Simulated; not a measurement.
All-electron atom: Bk55+ in [Kr] 4d6.

Calculated with a radial shooting solver on a logarithmic mesh with Libxc functionals: Dirac Kohn-Sham, exchange-only PBE, spin-unpolarised, spherical densities, finite nucleus; open shells fill j = l - 1/2 first; Fermi nuclear charge, rms radius 5.82 fm (estimated from 0.836 A^(1/3) + 0.57 fm).

Energy parts (eV):
total: -814367.77
kinetic: 1042444.59
electron-nucleus: -2005339.54
Hartree: 159515.94
exchange: -10988.76

Orbitals (lengths in bohr, moments of r in powers of bohr; <r^-3> diverges for s and p1/2; r(90%) holds 90 % of the orbital's charge):
| orbital | occ. | eigenvalue (eV) | r(90%) | <r^-3> | <r> |
|---|---|---|---|---|---|
| 1s1/2 | 2 | -134642.1 | 0.0235 | - | 0.01261 |
| 2s1/2 | 2 | -28042.16 | 0.0827 | - | 0.05201 |
| 2p1/2 | 2 | -27224.96 | 0.0712 | - | 0.04175 |
| 2p3/2 | 4 | -22225.97 | 0.0857 | 42940 | 0.05267 |
| 3s1/2 | 2 | -9305.096 | 0.199 | - | 0.1346 |
| 3p1/2 | 2 | -8934.305 | 0.191 | - | 0.1258 |
| 3p3/2 | 4 | -7739.006 | 0.216 | 11220 | 0.1445 |
| 3d3/2 | 4 | -7164.379 | 0.192 | 2003 | 0.1241 |
| 3d5/2 | 6 | -6927.919 | 0.199 | 1495 | 0.1296 |
| 4s1/2 | 2 | -4244.024 | 0.389 | - | 0.2734 |
| 4p1/2 | 2 | -4076.198 | 0.386 | - | 0.2684 |
| 4p3/2 | 4 | -3686.873 | 0.424 | 3806 | 0.2967 |
| 4d3/2 | 4 | -3430.587 | 0.414 | 678.9 | 0.2838 |
| 4d5/2 | 2 | -3353.434 | 0.424 | 497.8 | 0.2914 |
| 5s1/2 | 0 | -2409.774 | 0.656 | - | 0.4724 |
| 5p1/2 | 0 | -2328.487 | 0.660 | - | 0.4721 |
| 5p3/2 | 0 | -2161.595 | 0.709 | 1674 | 0.5091 |

The highest occupied level is 4d5/2 at -3353.4 eV. The electron density at the nucleus is 9.448e+06 e/bohr^3. The density falls to 0.001 e/bohr^3 at r = 0.81 bohr. Summed over all electrons, <r^2> = 1.686 bohr^2, which gives a Langevin (diamagnetic) susceptibility term of -1.34 x 10^-6 cm^3/mol.

Time and hardware: the run behind this took 0.11 s on one thread (processor not recorded).
